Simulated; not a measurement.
Reactions of Ge2H6O (`[OH][GeH2][GeH3]`).

Calculated with an electronic-structure code (gas phase, PBE0-D4/def2-TZVP geometries, no zero-point term in ΔE). CBS: MP2 limit from def2 TZ/QZ plus the TZ coupled-cluster correction, frozen cores. This one scheme is used for every species. Elements past krypton have def2 core potentials. For Ge, I outer-core shells are correlated without core-valence functions, which leaves a few kJ/mol of doubt a bond. Scalar relativity is left out up to krypton. One conformer a species, not always the lowest.

Task: Order these by ΔE at CCSD(T)/CBS, lowest first. (Best estimate.)
A. `[OH][GeH2][GeH3]` + H–F → `[OH][GeH2][F]` + GeH₄
B. `[OH][GeH2][GeH3]` + `C=C[Si@H](O)[Si@@H](O)Cl` → `C=C[SiH](O)[GeH2][OH]` + `O[SiH](Cl)[GeH3]`
C. `[OH][GeH2][GeH3]` + `O[SiH3]` → `[OH][GeH2][O][SiH3]` + GeH₄
D. `[OH][GeH2][GeH3]` + HI → `[OH][GeH2][I]` + GeH₄
E. `[OH][GeH2][GeH3]` + `O[Si](F)(Cl)Cl` → `F[Si](Cl)(Cl)[O][GeH3]` + `[OH][GeH3]`
F. `[OH][GeH2][GeH3]` + `N[SiH](O)O` → `O[SiH](O)[NH][GeH3]` + `[OH][GeH3]`

Result: D (-15.7 kcal/mol), A (-10.8 kcal/mol), C (-8.1 kcal/mol), E (-4.0 kcal/mol), B (-2.1 kcal/mol), F (+4.3 kcal/mol).

Largest T1 diagnostic: 0.012, for `C=C[SiH](O)[GeH2][OH]`.

Wall-clock times of runs on species here: PBE0-D4/def2-TZVP vibrational analysis (11 runs), 1.2 s to 2.5 min each. They ran on 2 to 4 threads of AMD EPYC 7R13 or Intel Xeon 6975P-C (where recorded), plus one NVIDIA H100 GPU for one of the runs. Some shared hosts and GPUs; development build.
